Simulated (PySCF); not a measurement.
Radial density of Pu⁶²⁺ (plutonium, charge +62)

UHF, [Ar] 3d10 4s2 4p2, high-spin 3P determinant. Computed with PySCF 2.14 in an even-tempered Gaussian basis (17 s from 9.8 bohr⁻², ratio 2.5; 11 p from 13 bohr⁻², ratio 2.5; 7 d from 23 bohr⁻², ratio 2.5; 4 f from 60 bohr⁻², ratio 2.7; 4 g from 89 bohr⁻², ratio 2.7), with the non-relativistic Hamiltonian (point nucleus).

```
r (bohr)  4πr²ρ (e/bohr)  4πr²(ρα − ρβ)
0.000268          0.5170         0.0000
0.000451           1.413         0.0000
0.000759           3.773         0.0001
 0.00128           9.686         0.0002
 0.00215           23.27         0.0011
 0.00361           50.04         0.0068
 0.00608           89.53         0.0407
  0.0102           119.9         0.2145
  0.0172           114.9         0.8437
  0.0289           126.9         1.8678
  0.0486           170.5         0.8773
  0.0818           134.8         1.0640
   0.138           146.6         2.7514
   0.231           40.99         3.9799
   0.389           12.86         6.1790
   0.655          0.1355         0.0392
```

A non-relativistic calculation at this Z misses sizeable relativistic shifts. Spin-orbit coupling is strong in this species (close to jj coupling), so the high-spin LS determinant is a model state, not a physical level.
